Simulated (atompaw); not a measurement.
## Np: PAW (atompaw) pseudisation with PBE, non-relativistic reference atom.

atompaw 4.2.0.5 input, output lines left out:

```
Np 93
GGA-PBE loggrid 2001 logderivrange -4 5 226
7 7 6 5 0 0
7 1 0
6 2 1
5 3 4
0 0 0
c
c
c
c
c
c
v
c
c
c
c
v
v
c
c
c
v
c
v
3
3.00 2.35 2.05 2.85
y
0.25
n
n
y
0.9
n
y
0.55
n
modrrkj vanderbiltortho sinc
bessel
3.00
3.00
3.00
2.60
3.00
3.00
3.00
1.10
```

Poles of the logarithmic derivatives, all-electron (AE) and pseudo (PS). s: poles at -2.6, 3.3 (AE) and -1.7, 3.3 (PS) Ry. p: poles at -1.4, 4.4 (AE) and -1.4, 4.8 (PS) Ry. d: poles at 0.6 (AE) and -0.0 (PS) Ry. f: poles at -0.8, 3.5 (AE) and -0.4 (PS) Ry. Test radius 3.02 bohr.

- Cutoffs needed: 12 Ry and 21 Ry (the cutoffs (Ry, on a coarse ladder) from which the occupation-weighted sum of valence levels, in a spherical-Bessel basis at the reference potential, stays within 10 and 1 mRy of its value at 400 Ry)
- Ghost test: ghost state, extra bound levels that the all-electron valence spectrum of the same l lacks: s at -30.9 eV; a true bound ghost makes a file unfit for plane-wave use (spherical-Bessel basis up to 400 Ry, 20 bohr box)
- Lowest eigenvalue of the overlap operator: 0.02 (s channel)
- Overlap eigenvalues printed by atompaw (projector basis): 0.0336, 0.156, 0.28, 3.62, 32.7, 187, 315, 1.64e+03
- Share of each valence orbital outside the PAW sphere: 7s 88 %, 6p 5 %, 7p 96 %, 6d 39 %, 5f 1 %

Timing: the atompaw run behind this took 1.3 s of wall time on one thread (processor not recorded).
